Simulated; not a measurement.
Results of a calculation; reference values are marked as such.
Species: the californium ion Cf96+. Configuration: [He]. Code: a radial shooting solver on a logarithmic mesh with Libxc functionals. Model: Dirac Kohn-Sham, BLYP, spin-unpolarised, spherical densities, finite nucleus; Fermi nuclear charge, rms radius 5.84 fm (estimated from 0.836 A^(1/3) + 0.57 fm).

Normalised radial functions P(r) = r R(r) (large component), r in bohr:

r            2s1/2   2p1/2
0.0009808   1.4047  0.2835
0.001179    1.5603  0.3329
0.001417    1.7235  0.3918
0.001717    1.8983  0.4659
0.002064    2.0651  0.5519
0.002481    2.2236  0.6559
0.002982    2.3639  0.7820
0.003585    2.4726  0.9347
0.004343    2.5341  1.1280
0.005221    2.5217  1.3516
0.006275    2.4149  1.6178
0.007543    2.1876  1.9306
0.009067    1.8146  2.2910
0.0109      1.2758  2.6949
0.01321     0.5286  3.1501
0.01587    -0.3511  3.5950
0.01908    -1.3472  4.0118
0.02293    -2.3801  4.3504
0.02757    -3.3343  4.5508
0.03314    -4.0710  4.5527
0.04015    -4.4645  4.2958
0.04826    -4.3951  3.7953
0.05801    -3.8973  3.0947
0.06973    -3.0917  2.2980
0.08382    -2.1791  1.5372
0.1007     -1.3279  0.9006
0.1221     -0.6234  0.4103
0.1467     -0.2385  0.1536
0.1764     -0.0699  0.0443

2s1/2 (empty): eigenvalue -38975 eV, 1 radial node at r = 0.0148 bohr, <r> = 0.0500 bohr, 90 % of the charge inside 0.0798 bohr. 2p1/2 (empty): eigenvalue -38652 eV, 0 radial nodes, <r> = 0.0395 bohr, 90 % of the charge inside 0.0675 bohr.

Cost: the calculation behind this needed 0.02 s of wall time on one thread (processor not recorded).
